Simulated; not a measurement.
## A barrier at the coupled-cluster level

Start structure (CH8FNSi, closed shell), relaxed at PBE0-D4/def2-TZVP:

Si1  (-1.632, 0.366, 0.142)
F2  (-2.006, -1.145, 0.582)
H3  (-1.209, 0.556, -1.270)
H4  (-0.864, 1.170, 1.129)
H5  (-3.004, 0.968, 0.186)
H6  (0.651, -1.112, 1.040)
N7  (0.503, -0.728, 0.114)
C8  (1.582, 0.167, -0.272)
H9  (0.424, -1.512, -0.522)
H10  (1.617, 1.005, 0.427)
H11  (1.371, 0.574, -1.262)
H12  (2.568, -0.308, -0.294)
(Å)

The step: CH₅N ([CH3][NH2]) + SiH₃F ([F][SiH3]) → CH₇NSi ([CH3][NH][SiH3]) + HF; bonds formed: Si1–N7, F2–H6; bonds broken: Si1–F2, H6–N7. Computed with an electronic-structure code (basis: def2-TZVPP and def2-QZVPP); correlated methods freeze the cores. Extrapolation: Hartree–Fock as exp(−7.88 √X), correlation as X^−2.97. Energies below are by CCSD(T) at an estimated basis limit (MP2 extrapolated from triple and quadruple zeta, plus CCSD(T) − MP2 in triple zeta).

Task: What are the electronic barrier and the energy of the step, from the start structure to the end structure? (Judge from chemistry; the value comes from the calculation.)

Result: By the calculation: Barrier 121.1 kJ/mol; step energy 56.7 kJ/mol (uphill); reverse barrier, their difference, 64.4 kJ/mol. Barrier and step energy count from the start structure, the reverse barrier from the end structure.

The saddle point: One imaginary mode of 572i cm⁻¹.
| pair | start (Å) | saddle (Å) | end (Å) |
| --- | --- | --- | --- |
| Si1–N7 | 2.40 | 1.85 | 1.75 |
| F2–H6 | 2.70 | 1.25 | 0.96 |
| Si1–F2 | 1.62 | 2.20 | 3.57 |
| H6–N7 | 1.01 | 1.17 | 1.66 |

Zero-point energy (harmonic, PBE0-D4): ZPE is 248.8 kJ/mol at the start and 239.7 kJ/mol at the saddle, so the barrier goes from 121.1 to 112.1 kJ/mol.

No T1 diagnostic of these runs exceeds 0.012.

The step is the kind of exchange with an N–H group that builds nitride films in atomic layer and chemical vapour deposition.

Labels in which every atom is bracketed show which atoms are joined, not bond orders.

For scale, one of the runs: CCSD(T)/def2-TZVPP, 247 basis functions, launched by `dft run in.yaml --threads 4 --pin off --events-out ev --progress --plain --max-ram 9574MiB`. Hardware: 4 CPU threads of an Arm Neoverse V2, shared host. Wall time 99 s; peak host memory 5.2 GiB.
